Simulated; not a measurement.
Born–Oppenheimer molecular dynamics of AlBrF$_{2}$H$_{2}$ (6 atoms, charge 0, multiplicity 1). It starts at the highest image of a converged band, a first-order saddle point between two minima.

These are results of RKS B3LYP/def2-SVP, not measurements.

* ensemble: NVE (velocity Verlet)
* time step: 0.5 fs
* steps asked: 200
* starting velocities drawn for: 100 K
* seed: 6572

Frames 0.5 fs apart, positions in Å.

Velocities at 50.0 fs (Å/ps):

```
Al -0.61 3.25 2.84
F -0.96 5.45 -1.89
F 0.36 -1.02 -1.28
H 4.80 8.51 -15.58
Br 0.25 -2.00 -0.20
H 3.14 -20.70 14.97
```

```xyz
6
Properties=species:S:1:pos:R:3 time_fs=50.0 energy_less_start_eV=-0.081 T=256
Al -0.028 -0.113 0.061
F 0.013 0.126 1.745
F 1.447 0.068 -0.663
H -1.376 -0.077 -0.732
Br 0.091 -2.617 0.926
H 0.121 -1.780 2.096
6
Properties=species:S:1:pos:R:3 time_fs=50.5 energy_less_start_eV=-0.084 T=262
Al -0.028 -0.112 0.062
F 0.013 0.129 1.744
F 1.447 0.067 -0.664
H -1.373 -0.073 -0.740
Br 0.091 -2.618 0.926
H 0.123 -1.790 2.104
6
Properties=species:S:1:pos:R:3 time_fs=51.0 energy_less_start_eV=-0.086 T=267
Al -0.028 -0.110 0.064
F 0.012 0.132 1.743
F 1.448 0.067 -0.664
H -1.371 -0.068 -0.748
Br 0.091 -2.619 0.926
H 0.125 -1.800 2.112
6
Properties=species:S:1:pos:R:3 time_fs=51.5 energy_less_start_eV=-0.089 T=272
Al -0.029 -0.108 0.065
F 0.012 0.135 1.742
F 1.448 0.067 -0.665
H -1.368 -0.063 -0.755
Br 0.091 -2.620 0.925
H 0.126 -1.810 2.119
6
Properties=species:S:1:pos:R:3 time_fs=52.0 energy_less_start_eV=-0.091 T=276
Al -0.029 -0.107 0.067
F 0.011 0.138 1.742
F 1.448 0.066 -0.666
H -1.365 -0.058 -0.763
Br 0.092 -2.621 0.925
H 0.128 -1.821 2.127
6
Properties=species:S:1:pos:R:3 time_fs=52.5 energy_less_start_eV=-0.093 T=279
Al -0.029 -0.105 0.068
F 0.011 0.141 1.740
F 1.448 0.066 -0.666
H -1.361 -0.052 -0.770
Br 0.092 -2.622 0.925
H 0.130 -1.831 2.134
6
Properties=species:S:1:pos:R:3 time_fs=53.0 energy_less_start_eV=-0.094 T=282
Al -0.030 -0.104 0.070
F 0.010 0.143 1.740
F 1.449 0.065 -0.667
H -1.358 -0.047 -0.777
Br 0.092 -2.623 0.925
H 0.131 -1.841 2.141
6
Properties=species:S:1:pos:R:3 time_fs=53.5 energy_less_start_eV=-0.096 T=285
Al -0.030 -0.102 0.071
F 0.010 0.147 1.738
F 1.449 0.065 -0.668
H -1.354 -0.041 -0.783
Br 0.092 -2.625 0.925
H 0.133 -1.852 2.147
6
Properties=species:S:1:pos:R:3 time_fs=54.0 energy_less_start_eV=-0.097 T=287
Al -0.031 -0.100 0.073
F 0.009 0.150 1.738
F 1.449 0.064 -0.669
H -1.349 -0.035 -0.789
Br 0.092 -2.626 0.925
H 0.135 -1.863 2.153
6
Properties=species:S:1:pos:R:3 time_fs=54.5 energy_less_start_eV=-0.098 T=289
Al -0.031 -0.099 0.074
F 0.008 0.153 1.737
F 1.450 0.064 -0.670
H -1.345 -0.029 -0.795
Br 0.092 -2.627 0.925
H 0.137 -1.873 2.159
6
Properties=species:S:1:pos:R:3 time_fs=55.0 energy_less_start_eV=-0.099 T=291
Al -0.032 -0.097 0.076
F 0.008 0.156 1.736
F 1.450 0.064 -0.670
H -1.340 -0.022 -0.800
Br 0.092 -2.628 0.925
H 0.138 -1.884 2.164
6
Properties=species:S:1:pos:R:3 time_fs=55.5 energy_less_start_eV=-0.100 T=293
Al -0.032 -0.096 0.077
F 0.007 0.159 1.735
F 1.450 0.063 -0.671
H -1.335 -0.016 -0.805
Br 0.092 -2.629 0.925
H 0.140 -1.896 2.169
```

Of the whole run (100 fs, mean temperature of the second half 306 K): The conserved energy stayed within 0.0088 meV per atom of its start (net change 0.0068 meV per atom), so the integration is sound. The system heated up, since it started high on the potential surface and ran downhill. A run of 0.1 ps of so small a system gives no equilibrium averages. The orbitals stay closed-shell, which can raise the energy where a bond breaks towards radicals; this wasn't checked here.

Time of the run: 4.2 min on 2 threads of Intel(R) Xeon(R) Platinum 8488C (Sapphire Rapids), with other jobs on the host, peak memory 0.2 GiB.
